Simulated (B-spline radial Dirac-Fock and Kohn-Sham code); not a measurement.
# Compton profile of Lr³²⁺

System: lawrencium as Lr³²⁺, [Xe] 4f14 5d3.

Level of theory: the impulse approximation on configuration-average Dirac-Fock orbitals; a B-spline atomic structure program. pz is in atomic units of momentum; subshell profiles are per electron, for a selection of subshells; open shells are spread over both j values by their weights.

```csv
pz,J total,J 3s1/2,J 4s1/2,J 4p1/2,J 5d5/2
0,3.549,0.0490,0.0939,0.0588,0.0959
0.4,3.538,0.0489,0.0932,0.0588,0.0959
0.5,3.532,0.0489,0.0928,0.0588,0.0959
0.6,3.524,0.0488,0.0923,0.0588,0.0959
0.8,3.505,0.0487,0.0911,0.0588,0.0959
1,3.479,0.0485,0.0895,0.0587,0.0959
1.2,3.448,0.0482,0.0876,0.0587,0.0958
1.4,3.410,0.0479,0.0854,0.0586,0.0957
1.6,3.366,0.0476,0.0829,0.0585,0.0954
1.8,3.315,0.0472,0.0802,0.0584,0.0949
2,3.259,0.0468,0.0773,0.0582,0.0941
2.5,3.094,0.0456,0.0694,0.0576,0.0904
3,2.906,0.0441,0.0609,0.0564,0.0836
4,2.523,0.0406,0.0440,0.0525,0.0611
5,2.202,0.0366,0.0297,0.0463,0.0355
7,1.759,0.0278,0.0139,0.0302,0.00957
10,1.208,0.0159,0.0104,0.0110,0.00712
15,0.6293,0.00561,0.00648,0.00438,0.00175
20,0.3687,0.00375,0.00187,0.00373,0.000619
30,0.1529,0.00303,0.00101,0.000747,0.000432
40,0.07581,0.00126,0.000509,0.000250,0.000151
60,0.02568,0.000150,5.06e-05,0.000194,1.46e-05
100,0.006502,9.82e-05,2.79e-05,4.21e-05,< 1e-6
```

J(0) = 3.549. The 5p3/2 subshell gives the largest part, 14 %.

Mean momentum ⟨p⟩ by subshell (a.u.): 1s1/2 142, 2s1/2 50.0, 2p1/2 64.2, 2p3/2 47.3, 3s1/2 24.2, 3p1/2 28.7, 3p3/2 23.6, 3d3/2 28.4, 3d5/2 27.0, 4s1/2 13.1, 4p1/2 14.8, 4p3/2 12.8, 4d3/2 14.5, 4d5/2 13.9, 4f5/2 15.5, 4f7/2 15.3, 5s1/2 7.47, 5p1/2 8.14, 5p3/2 7.34, 5d3/2 7.95, 5d5/2 7.74.

Values without a named source are computed, but for edge energies of neutral atoms, which are taken from tables.
